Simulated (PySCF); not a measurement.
Lowest singlet excitation (eV) of eight silicon and germanium compounds: TDDFT-PBE beside TDDFT-CAM-B3LYP, computed with PySCF for isolated molecules in the bases named; differences from unrounded values. The eight are the first of their class met in an unordered collection, after screening for sound electronic states; none was chosen by its value. Each molecule has one DFT geometry for both levels.

| molecule | basis | TDDFT-CAM-B3LYP | TDDFT-PBE | difference |
|---|---|---|---|---|
| Si(Cl)(OH)(NH2)2 (ClH5N2OSi), SMILES N[Si](O)(Cl)N | def2-SVPD | 6.90 | 5.78 | -1.12 |
| ClGeH5SSi, SMILES Cl[SiH2][S][GeH3] | def2-SVPD | 5.64 | 5.02 | -0.62 |
| C₃H₆FNSi, SMILES NC(F)=C=C[SiH3] | def2-SVPD | 3.83 | 3.45 | -0.38 |
| CH4FNOSi2, SMILES F[Si@H]1N=CO[SiH2]1 | def2-SVPD | 4.85 | 4.28 | -0.57 |
| fluoromethyl(silyloxy)silane (CH₇FOSi₂), SMILES FC[SiH2]O[SiH3] | def2-SVPD | 7.10 | 5.88 | -1.22 |
| Si(AsH2)(OH)3 (AsH5O3Si), SMILES O[Si](O)(O)[AsH2] | def2-SVPD | 6.34 | 5.49 | -0.85 |
| C₄H₉NSi, SMILES C=C1[SiH2]N[C@H]1C | def2-SVPD | 5.60 | 4.19 | -1.41 |
| Br2ClHOSi, SMILES O[Si](Cl)(Br)Br | def2-SVPD | 6.50 | 5.62 | -0.88 |

TDDFT-PBE lies below TDDFT-CAM-B3LYP in 8 and above it in 0 of the eight; the mean signed difference is -0.88 and the largest -1.41 eV.
